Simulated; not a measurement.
Cf XXXVII, configuration [Kr] 4d10 4f14 5s2.

Method: non-relativistic Kohn-Sham, TPSS, spin-polarised, spherical densities, point nucleus; meta-GGA in the generalised Kohn-Sham scheme; relativity is left out, which matters for an element this heavy; computed with a radial shooting solver on a logarithmic mesh with Libxc functionals.

Energy parts (eV):
| part | energy |
|---|---|
| total | -794711.59 |
| kinetic | 794604.84 |
| electron-nucleus | -1810541.62 |
| Hartree | 233098.20 |
| exchange-correlation | -11873.01 |

Orbitals (lengths in bohr, moments of r in powers of bohr):
orbital,occ.,eigenvalue (eV),<r^4>,<1/r>
1s,2,-115774.9,2.538e-07,97.46
2s,2,-21285.37,0.00003923,23.18
2p,6,-20672.61,0.00002423,23.23
3s,2,-6303.668,0.001227,9.202
3p,6,-6001.057,0.001056,9.167
3d,10,-5439.124,0.0006630,9.125
4s,2,-2429.361,0.02132,4.278
4p,6,-2285.472,0.02140,4.210
4d,10,-2017.932,0.02083,4.081
4f,14,-1647.616,0.01769,3.889
5s,2,-1252.580,0.2252,2.293
5p,0,-1187.517,0.2416,2.240
6s,0,-774.4124,1.408,1.448

The highest occupied level is 5s at -1252.6 eV. The density falls to 0.001 e/bohr^3 at r = 1.27 bohr. Virial ratio -V/T = 2.00013.

The run behind this took 0.19 s on one thread (processor not recorded).
